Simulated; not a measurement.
Reactions of `F[Si](Cl)(Cl)O[SiH3]`.

Calculated with an electronic-structure code (gas phase, PBE0-D4/def2-TZVP geometries, no zero-point term in ΔE). CBS: MP2 limit from def2 TZ/QZ plus the TZ coupled-cluster correction, frozen cores. This one scheme is used for every species, atoms too. Open shells (•) are unrestricted, without spin–orbit coupling. Spin–orbit coupling would lower the free atoms: a little for Cl. One conformer a species, not always the lowest.

```
                                                                               reaction  CCSD/CBS(def2) (kJ/mol)  CCSD(T)/CBS(def2) (kJ/mol)
                         `F[Si](Cl)(Cl)O[SiH3]` + CH₃OH → `CO[Si](F)(Cl)Cl` + `O[SiH3]`                       18                          17
                               `F[Si](Cl)(Cl)O[SiH3]` → `[O][Si](F)(Cl)Cl`• + `[SiH3]`•                      577                         584
            `F[Si](Cl)(Cl)O[SiH3]` + `N=C(O)CO` → `OC/C(O)=N\[SiH3]` + `O[Si](F)(Cl)Cl`                       62                          58
                        `F[Si](Cl)(Cl)O[SiH3]` + `NBS` → `[SiH3]NBS` + `O[Si](F)(Cl)Cl`                       65                          63
                                     `F[Si](Cl)(Cl)O[SiH3]` → Cl• + `F[Si](Cl)O[SiH3]`•                      489                         498
                                         `F[Si](Cl)(Cl)O[SiH3]` → `F[SiH](Cl)O[SiH2]Cl`                      -13                         -12
`F[Si](Cl)(Cl)O[SiH3]` + `NC(O)(F)O[SiH3]` → `O[Si](Cl)(Cl)O[SiH3]` + `NC(F)(F)O[SiH3]`                       40                          40
                                      `F[Si](Cl)(Cl)O[SiH3]` → `O[Si@H](Cl)[Si@H](F)Cl`                      141                         138
                               `F[Si](Cl)(Cl)O[SiH3]` + H₂ → `F[SiH](Cl)Cl` + `O[SiH3]`                      111                         113
```

Largest T1 diagnostic: 0.015, for `[SiH3]`•.

Wall-clock times of runs on species here (2 to 13 atoms): PBE0-D4/def2-TZVP relaxation (19 runs), 0.15 s to 3.5 min each on 2 to 4 threads, plus one NVIDIA H100 GPU for 2 of the runs; PBE0-D4/def2-TZVP vibrational analysis (14 runs), 0.15 s to 3.4 min each on 2 to 4 threads. They ran on various AMD EPYC, Arm Neoverse and Intel Xeon processors (where recorded). Some hosts and some GPUs were shared, so the times are rough. The program was a development build.
